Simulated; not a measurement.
Reactions of CH₆BFOSi (`FCOB[SiH3]`).

Calculated with an electronic-structure code (gas phase, PBE0-D4/def2-TZVP geometries, no zero-point term in ΔE). CCSD(T)/CBS adds triple-zeta CCSD(T) − MP2 to the extrapolated MP2 energy (def2 sets, frozen cores). This one scheme is used for every species. Double bonds are as drawn, so ΔE can hold a change between cis and trans. Functionals use def2-TZVPP. For Ga, Ge outer-core shells are correlated without core-valence functions, which leaves a few kJ/mol of doubt a bond. Scalar relativity is left out up to krypton. One conformer a species, not always the lowest.

```csv
reaction,HF/CBS(def2) (kJ/mol),ωB97X-V (kJ/mol),CCSD(T)/CBS(def2) (kJ/mol)
`FCOB[SiH3]` + `FC1=CC1Cl` → `FBOCF` + `[SiH3]C1=CC1Cl`,-318,-287,-301
`FCOB[SiH3]` + `[NH2][Al]([NH2])[OH]` → `[NH2][Al]([NH2])[O][SiH3]` + `BOCF`,-175,-136,-139
`FCOB[SiH3]` + `[OH][GaH2]` → `[SiH3][O][GaH2]` + `BOCF`,-161,-123,-126
`FCOB[SiH3]` + `CN[SiH3]` → `CN([SiH3])B[SiH3]` + `OCF`,4,-13,-20
`FCOB[SiH3]` + SiH₄ → `[SiH3]B[SiH3]` + `OCF`,150,145,143
`FCOB[SiH3]` + `O[SiH2][AlH2]` → `O[SiH2][AlH][SiH3]` + `BOCF`,-32,-30,-33
`FCOB[SiH3]` + `BO[SiH2]C` → `C[SiH2]OB[SiH3]` + `BOCF`,-4,-1,-2
`FCOB[SiH3]` + `C/C=[CH]/[AlH2]` → `[AlH2]/[CH]=C/B[SiH3]` + `COCF`,161,166,166
`FCOB[SiH3]` + `CBS` → `CB(S)CF` + `OB[SiH3]`,-41,-50,-54
`FCOB[SiH3]` + `B[NH][GeH3]` → `B[N]([GeH3])CF` + `OB[SiH3]`,-6,-15,-19
```

Largest T1 diagnostic: 0.015, for `[OH][GaH2]`.

Wall-clock times of runs on species here (5 to 15 atoms): PBE0-D4/def2-TZVPP single point (26 runs), 0.45 to 5.5 s each; PBE0-D4/def2-TZVP vibrational analysis (20 runs), 9 s to 2.9 min each. They ran on 2 to 4 threads of various AMD EPYC, Arm Neoverse and Intel Xeon processors (where recorded). Some hosts were shared with other jobs. The program was a development build.
